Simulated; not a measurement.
A set of 12 reactions (hydrolysis), with CCSD(T)/CBS values in kJ/mol:

| reaction | ΔE |
| --- | --- |
| `CC(F)(F)C(F)CF` + H₂O → `OC(F)CF` + `CC(F)F` | 19.9 |
| `CB[CH2][SbH][GaH][OH]` + H₂O → `[OH][GaH][OH]` + `CB[CH2][SbH2]` | 41.4 |
| `CC(N)C=O` + H₂O → `CC(N)O` + `C=O` | 50.8 |
| `N#[C][Ge]([F])([Cl])[Cl]` + H₂O → `[OH][Ge]([F])([Cl])[Cl]` + `C#N` | -39.0 |
| `C[SiH](O)Br` + H₂O → `C[SiH](O)O` + HBr | -1.4 |
| `F/C=C\I` + H₂O → `O/C=C\I` + H–F | -32.6 |
| `[BH2][AlH][CH3]` + H₂O → `[BH2][AlH][OH]` + CH₄ | -146.8 |
| `C[B-]1(Cl)OC(C(F)(F)F)=CC(C(F)(F)F)=[O+]1` + H₂O → `O[B-]1(Cl)OC(C(F)(F)F)=CC(C(F)(F)F)=[O+]1` + CH₄ | -94.4 |
| `C[CH2][Ga]([OH])[OH]` + H₂O → `[OH][Ga]([OH])[OH]` + `CC` | -60.5 |
| `C[B](F)[SnH3]` + H₂O → `CB(O)F` + `[SnH4]` | -154.6 |
| `[CH3][InH]/[CH]=C\F` + H₂O → `O/C=C\F` + `[CH3][InH2]` | 84.3 |
| `F[SiH2][SiH](Cl)Cl` + H₂O → `O[SiH2]F` + `Cl[SiH2]Cl` | -122.5 |

Isolated molecules relaxed with PBE0-D4/def2-TZVP; ΔE leaves out vibrations. CCSD(T)/CBS adds triple-zeta CCSD(T) − MP2 to the extrapolated MP2 energy (def2 sets, frozen cores). This one scheme is used for every species. Double bonds are as drawn, so ΔE can hold a change between cis and trans. DFT in def2-TZVPP. B3LYP here is the variant with VWN-RPA as its local correlation; programs differ in this. def2 core potentials past Kr. For Br, Ga, Ge, I, In, Sb, Sn outer-core shells are correlated without core-valence functions, which leaves a few kJ/mol of doubt a bond. Scalar relativity is left out up to krypton. One conformer a species, not always the lowest. Close contacts that the SMILES don't draw, and that count in the energies: H···Ga 2.02 Å in `CB[CH2][SbH][GaH][OH]`.

Q: Give the mean, mean absolute and largest difference (level minus CCSD(T)/CBS, kJ/mol) for: PBE-D4, PBE0-D4, B3LYP-D4, PBE, r2SCAN, PBE0, HF/def2-TZVPP, MP2/def2-TZVPP, CCSD/def2-TZVPP, CCSD(T)/def2-TZVPP, HF/def2-QZVPP, MP2/def2-QZVPP, MP2/CBS(def2), CCSD/CBS(def2). (Best estimate.)

A: Computed: 
```
             level   mean  mean absolute  largest
            PBE-D4   -0.2            7.0     22.5
           PBE0-D4   -1.3            6.2    -19.4
          B3LYP-D4   -7.4            8.8    -19.2
               PBE   -3.8            8.2    -25.4
            r2SCAN   -8.2            8.7    -20.9
              PBE0   -4.6            7.4    -22.8
     HF/def2-TZVPP  -22.3           24.6    -63.4
    MP2/def2-TZVPP   -2.8            4.9    -10.6
   CCSD/def2-TZVPP   -7.2            7.9    -19.1
CCSD(T)/def2-TZVPP   -5.1            5.5    -10.4
     HF/def2-QZVPP  -22.5           24.9    -65.5
    MP2/def2-QZVPP    0.0            4.3     10.3
     MP2/CBS(def2)    2.2            5.0     12.2
    CCSD/CBS(def2)   -2.1            2.5     -8.7
```

The largest T1 diagnostic in the set is 0.015, for `C=O` (customary mark 0.02).

CCSD(T)/CBS is a level of theory with its own doubt, and the functionals carry their triple-zeta basis error, so these figures describe this set and don't rank the functionals.

Wall times of runs on species here (2 to 20 atoms): PBE-D4/def2-TZVPP single point (36 runs), 0.2 to 17 s each on 2 to 11 threads, plus one NVIDIA H100 GPU for 4 of the runs; PBE0-D4/def2-TZVPP single point (36 runs), 0.15 to 18 s each on 2 to 11 threads, plus one NVIDIA H100 GPU for 4 of the runs; CCSD(T)/def2-QZVPP single point (9 runs), 0.75 s to 4.8 min each on 2 threads, plus one NVIDIA H100 GPU for 2 of the runs; MP2/def2-QZVPP single point (27 runs), 5.5 to 27 s each on 2 to 11 threads, plus one NVIDIA H100 GPU for 4 of the runs; CCSD(T)/def2-TZVPP single point (36 runs), 0.25 s to 5.3 min each on 2 to 11 threads, plus one NVIDIA H100 GPU for 5 of the runs; PBE0-D4/def2-TZVP vibrational analysis (30 runs), 0.8 s to 4.8 min each on 2 to 4 threads, plus one NVIDIA H100 GPU for one of the runs. They ran on various AMD EPYC, Arm Neoverse and Intel Xeon processors (where recorded). Some hosts and some GPUs were shared, so the times are rough. The program was a development build.
